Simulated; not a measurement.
The numbers below are computed, except where a source is named.
Kinetic energies: the exact non-interacting value of the Kohn-Sham orbitals and orbital-free approximations, as 100 (|E| - |E exact|)/|E exact|, negative where the magnitude is too small. Species: Be+ [He] 2s1; Fr+ [Rn]; Ra [Rn] 7s2; Ga27+ [He] 2s2. Level of theory: non-relativistic Kohn-Sham, r2SCAN, spin-polarised, spherical densities, point nucleus; meta-GGA in the generalised Kohn-Sham scheme (a radial shooting solver on a logarithmic mesh with Libxc functionals). Every spin shell is full or empty, so the densities are truly spherical. Functionals are evaluated on that one density, not self-consistently.

| functional | Be+ | Fr+ | Ra | Ga27+ |
|---|---|---|---|---|
| exact (hartree) | 14.2814 | 22475.4 | 23093.9 | 1153.23 |
| Thomas-Fermi | -9.91 | -4.47 | -4.46 | -11.18 |
| von Weizsacker | -4.05 | -65.58 | -65.71 | -13.35 |
| TF + vW | +86.05 | +29.95 | +29.84 | +75.47 |
| TF + vW/9 | +0.75 | -0.65 | -0.65 | -1.55 |
| LC94 | +0.54 | +0.05 | +0.05 | -1.49 |
| revAPBEK | +1.33 | +0.20 | +0.20 | -0.72 |
| Thakkar | +0.77 | -0.78 | -0.78 | -1.34 |
| Pearson | -3.83 | -0.79 | -0.79 | -5.45 |
| LKT | +57.03 | +15.44 | +15.38 | +48.08 |
| PG1 | +49.62 | +12.03 | +11.98 | +41.03 |
| DePristo-Kress | 0.00 | -0.18 | -0.18 | -2.63 |

Cost: 4 timed runs behind this took 0.11 to 0.43 s of wall time each, on one thread (processor not recorded).
